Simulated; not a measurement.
Ionisation ladder of vanadium, from V I to V XXII. Each ion is in the ground configuration listed by NIST, and IE = E(next ion) - E(this ion). Method: non-relativistic Kohn-Sham, LDA (Slater exchange, Perdew-Wang correlation), spin-unpolarised, spherical densities, point nucleus; computed with a radial shooting solver on a logarithmic mesh with Libxc functionals.

V I: configuration [Ar] 3d3 4s2; E (hartree) -941.67046; IE, Delta-SCF (eV) 7.066; -e(HOMO) (eV) 4.790; HOMO 4s; <r> HOMO (bohr) 3.35; IE, NIST (eV) 6.746; kind exp.; error (eV) +0.319
V II: configuration [Ar] 3d4; E (hartree) -941.41081; IE, Delta-SCF (eV) 15.200; -e(HOMO) (eV) 9.310; HOMO 3d; <r> HOMO (bohr) 1.54; IE, NIST (eV) 14.63; kind exp.; error (eV) +0.566
V III: configuration [Ar] 3d3; E (hartree) -940.85222; IE, Delta-SCF (eV) 29.332; -e(HOMO) (eV) 21.720; HOMO 3d; <r> HOMO (bohr) 1.31; IE, NIST (eV) 29.311; kind exp.; error (eV) +0.021
V IV: configuration [Ar] 3d2; E (hartree) -939.77428; IE, Delta-SCF (eV) 46.374; -e(HOMO) (eV) 37.423; HOMO 3d; <r> HOMO (bohr) 1.17; IE, NIST (eV) 46.709; kind exp.; error (eV) -0.335
V V: configuration [Ar] 3d1; E (hartree) -938.07007; IE, Delta-SCF (eV) 65.797; -e(HOMO) (eV) 55.718; HOMO 3d; <r> HOMO (bohr) 1.07; IE, NIST (eV) 65.282; kind exp.; error (eV) +0.515
V VI: configuration [Ar]; E (hartree) -935.65208; IE, Delta-SCF (eV) 128.65; -e(HOMO) (eV) 117.28; HOMO 3p; <r> HOMO (bohr) 0.944; IE, NIST (eV) 128.13; kind exp.; error (eV) +0.5
V VII: configuration [Ne] 3s2 3p5; E (hartree) -930.92422; IE, Delta-SCF (eV) 152.05; -e(HOMO) (eV) 140.19; HOMO 3p; <r> HOMO (bohr) 0.918; IE, NIST (eV) 150.7; kind semi-emp.; error (eV) +1.3
V VIII: configuration [Ne] 3s2 3p4; E (hartree) -925.33632; IE, Delta-SCF (eV) 176.39; -e(HOMO) (eV) 164.07; HOMO 3p; <r> HOMO (bohr) 0.894; IE, NIST (eV) 173.6; kind semi-emp.; error (eV) +2.8
V IX: configuration [Ne] 3s2 3p3; E (hartree) -918.85404; IE, Delta-SCF (eV) 201.60; -e(HOMO) (eV) 188.86; HOMO 3p; <r> HOMO (bohr) 0.871; IE, NIST (eV) 206.0; kind semi-emp.; error (eV) -4.4
V X: configuration [Ne] 3s2 3p2; E (hartree) -911.44552; IE, Delta-SCF (eV) 227.59; -e(HOMO) (eV) 214.47; HOMO 3p; <r> HOMO (bohr) 0.850; IE, NIST (eV) 230.5; kind semi-emp.; error (eV) -2.9
V XI: configuration [Ne] 3s2 3p1; E (hartree) -903.08186; IE, Delta-SCF (eV) 254.25; -e(HOMO) (eV) 240.82; HOMO 3p; <r> HOMO (bohr) 0.831; IE, NIST (eV) 254.8; kind semi-emp.; error (eV) -0.6
V XII: configuration [Ne] 3s2; E (hartree) -893.73852; IE, Delta-SCF (eV) 307.77; -e(HOMO) (eV) 294.33; HOMO 3s; <r> HOMO (bohr) 0.815; IE, NIST (eV) 308.5; kind semi-emp.; error (eV) -0.7
V XIII: configuration [Ne] 3s1; E (hartree) -882.42800; IE, Delta-SCF (eV) 333.88; -e(HOMO) (eV) 321.15; HOMO 3s; <r> HOMO (bohr) 0.801; IE, NIST (eV) 336.27; kind semi-emp.; error (eV) -2.4
V XIV: configuration [Ne]; E (hartree) -870.15809; IE, Delta-SCF (eV) 897.56; -e(HOMO) (eV) 856.31; HOMO 2p; <r> HOMO (bohr) 0.270; IE, NIST (eV) 896.0; kind exp.; error (eV) +1.6
V XV: configuration [He] 2s2 2p5; E (hartree) -837.17344; IE, Delta-SCF (eV) 981.79; -e(HOMO) (eV) 939.25; HOMO 2p; <r> HOMO (bohr) 0.264; IE, NIST (eV) 977; kind semi-emp.; error (eV) +4.6
V XVI: configuration [He] 2s2 2p4; E (hartree) -801.09318; IE, Delta-SCF (eV) 1068.5; -e(HOMO) (eV) 1024.8; HOMO 2p; <r> HOMO (bohr) 0.258; IE, NIST (eV) 1063; kind semi-emp.; error (eV) +5.6
V XVII: configuration [He] 2s2 2p3; E (hartree) -761.82488; IE, Delta-SCF (eV) 1157.6; -e(HOMO) (eV) 1112.7; HOMO 2p; <r> HOMO (bohr) 0.253; IE, NIST (eV) 1165; kind semi-emp.; error (eV) -7.6
V XVIII: configuration [He] 2s2 2p2; E (hartree) -719.28257; IE, Delta-SCF (eV) 1248.8; -e(HOMO) (eV) 1202.9; HOMO 2p; <r> HOMO (bohr) 0.248; IE, NIST (eV) 1259; kind semi-emp.; error (eV) -10.1
V XIX: configuration [He] 2s2 2p1; E (hartree) -673.39025; IE, Delta-SCF (eV) 1341.5; -e(HOMO) (eV) 1295.0; HOMO 2p; <r> HOMO (bohr) 0.243; IE, NIST (eV) 1354.2; kind semi-emp.; error (eV) -12.7
V XX: configuration [He] 2s2; E (hartree) -624.08962; IE, Delta-SCF (eV) 1474.3; -e(HOMO) (eV) 1435.0; HOMO 2s; <r> HOMO (bohr) 0.279; IE, NIST (eV) 1486.7; kind semi-emp.; error (eV) -12.4
V XXI: configuration [He] 2s1; E (hartree) -569.90832; IE, Delta-SCF (eV) 1549.1; -e(HOMO) (eV) 1513.2; HOMO 2s; <r> HOMO (bohr) 0.276; IE, NIST (eV) 1569.7; kind theory; error (eV) -20.5
V XXII: configuration [He]; E (hartree) -512.97933; IE, Delta-SCF (eV) 6820.5; -e(HOMO) (eV) 6650.5; HOMO 1s; <r> HOMO (bohr) 0.0665; IE, NIST (eV) 6851.3; kind theory; error (eV) -30.8

Reference values: NIST Atomic Spectra Database (exp. = measured, semi-emp. = semi-empirical, theory = theoretical value adopted there). Errors are taken from the NIST values before rounding. The ionisation energy per charge of the ion left behind rises most, in proportion, at V XXII ([He]), from 73.767 to 310.02 eV. Against the entries that are not theoretical the mean signed error is +0.3 % and the largest +4.7 %. Relativity is left out here; it binds the outer s electron of V21+ more strongly by about 47 eV or 0.68 % (one-electron estimate). Spin polarisation and multiplet splitting are left out, so open shells lie too high by an amount that depends on their filling.

Beside tabulated values, note that spin-unpolarised runs miss the spin-polarisation part of the exchange energy of open shells.

Timing: 23 timed runs behind this took 0.02 to 3.5 s of wall time each (median 0.05 s), on one thread (processor not recorded).
